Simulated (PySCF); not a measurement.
Geometry:
```json
{"atom": "Ge1", "x (Å)": "0.693", "y (Å)": "1.285", "z (Å)": "0.266"}
{"atom": "H2", "x (Å)": "1.270", "y (Å)": "1.043", "z (Å)": "1.690"}
{"atom": "H3", "x (Å)": "1.870", "y (Å)": "1.477", "z (Å)": "-0.711"}
{"atom": "C4", "x (Å)": "-0.474", "y (Å)": "2.845", "z (Å)": "0.314"}
{"atom": "H5", "x (Å)": "-1.224", "y (Å)": "2.758", "z (Å)": "1.114"}
{"atom": "H6", "x (Å)": "-0.991", "y (Å)": "2.962", "z (Å)": "-0.649"}
{"atom": "H7", "x (Å)": "0.125", "y (Å)": "3.747", "z (Å)": "0.507"}
{"atom": "N8", "x (Å)": "-0.257", "y (Å)": "-0.150", "z (Å)": "-0.389"}
{"atom": "C9", "x (Å)": "-1.524", "y (Å)": "-0.480", "z (Å)": "0.209"}
{"atom": "C10", "x (Å)": "0.463", "y (Å)": "-1.264", "z (Å)": "-0.967"}
{"atom": "C11", "x (Å)": "1.040", "y (Å)": "-2.271", "z (Å)": "0.024"}
{"atom": "H12", "x (Å)": "-2.148", "y (Å)": "-1.049", "z (Å)": "-0.506"}
{"atom": "H13", "x (Å)": "-1.459", "y (Å)": "-1.088", "z (Å)": "1.136"}
{"atom": "H14", "x (Å)": "-2.083", "y (Å)": "0.435", "z (Å)": "0.461"}
{"atom": "H15", "x (Å)": "-0.218", "y (Å)": "-1.791", "z (Å)": "-1.664"}
{"atom": "H16", "x (Å)": "1.279", "y (Å)": "-0.863", "z (Å)": "-1.593"}
{"atom": "H17", "x (Å)": "1.566", "y (Å)": "-3.083", "z (Å)": "-0.502"}
{"atom": "H18", "x (Å)": "1.758", "y (Å)": "-1.788", "z (Å)": "0.706"}
{"atom": "H19", "x (Å)": "0.252", "y (Å)": "-2.730", "z (Å)": "0.641"}
```

Geometry: PBE0-D3(BJ)/def2-SVP; GIAO absolute shieldings from PySCF, gas phase, non-relativistic, averaged over equivalent atoms.

At B3LYP/pcSseg-1 (pcSseg-2 on Ge) (213 basis functions, 72 s wall time on 1 thread of an AMD EPYC, shared host):
```csv
atoms,σ (ppm)
Ge1,1352.7
H2/H3,26.64
H15/H16,28.45
H12/H13/H14,28.82
H17/H18/H19,30.40
H5/H6/H7,30.93
C10,124.8
C9,142.0
C11,165.5
C4,183.0
N8,223.7
```

Question: Predict the values at PBE0/pcSseg-1 (pcSseg-2 on Ge) on the same geometry.

Answer: 
```csv
atoms,σ at PBE0/pcSseg-1 (pcSseg-2 on Ge),change
Ge1,1388.7,+36.0
H2/H3,26.50,-0.14
H15/H16,28.37,-0.08
H12/H13/H14,28.75,-0.07
H17/H18/H19,30.31,-0.09
H5/H6/H7,30.83,-0.10
C10,131.6,+6.8
C9,147.8,+5.8
C11,171.0,+5.5
C4,188.9,+5.9
N8,233.4,+9.7
```

The largest change is at Ge1 (germanium bonded to C, N, 2 H). Cost: 213 basis functions, 100 s wall time on 1 thread of an AMD EPYC, shared host. The order of the carbon signals is the same at both levels.

Relativistic effects, spin–orbit coupling among them, are left out; they matter for Ge and for the light atoms bonded to it.
